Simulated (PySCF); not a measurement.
Isomers of C5H10Cl2. The calculation used PBE0-D3(BJ)/def2-SVP geometry optimisation, gas phase in PySCF. Energies are electronic, without zero-point or thermal terms, for one conformer each. No frequencies were run at this level. Point groups hold within 0.08 Å.

Question: Rank from lowest to highest electronic energy at this level (kcal/mol).
A. `[Cl:1][CH2:2][CH2:3][CH2:4][CH2:5][CH2:6][Cl:7]` with Cl1–C2–C3–C4 -64°, C2–C3–C4–C5 179°, C3–C4–C5–C6 179°, C4–C5–C6–Cl7 -65°
B. `[CH3:1][CH2:2][CH2:3][CH2:4][CH:5]([Cl:6])[Cl:7]` with C1–C2–C3–C4 180°, C2–C3–C4–C5 -179°, C3–C4–C5–Cl6 174° (1,1-dichloropentane)

Answer: A (0.0), B (1.8).

Neighbours under 2.5 kcal/mol apart (ClCCCCCCl and CCCCC(Cl)Cl) can change places with a better method, another conformer or zero-point energy.

```
     SMILES       E (Eh)  E rel (kcal/mol)  dipole (D)  point group       A, B, C (MHz)
  ClCCCCCCl  -1116.00479               0.0        2.07           C2  3907, 545.6, 531.4
CCCCC(Cl)Cl  -1116.00200               1.8        2.17           C1  3077, 737.6, 616.2
```

Question: As an exercise, what shares would exp(−E/RT) give at 1000 K from these electronic energies alone (no entropy, no degeneracies)?

Answer: RT = 1.987 kcal/mol: ClCCCCCCl 70.7 %, CCCCC(Cl)Cl 29.3 %.

Timing: of two timed runs behind this (PBE0-D3(BJ)/def2-SVP geometry optimisation; inputs of 17 atoms), the shorter needed 27 s of wall time and the longer 42 s, on one thread of Arm Neoverse V1 (where recorded). Some hosts were shared with other jobs, which can slow a run.
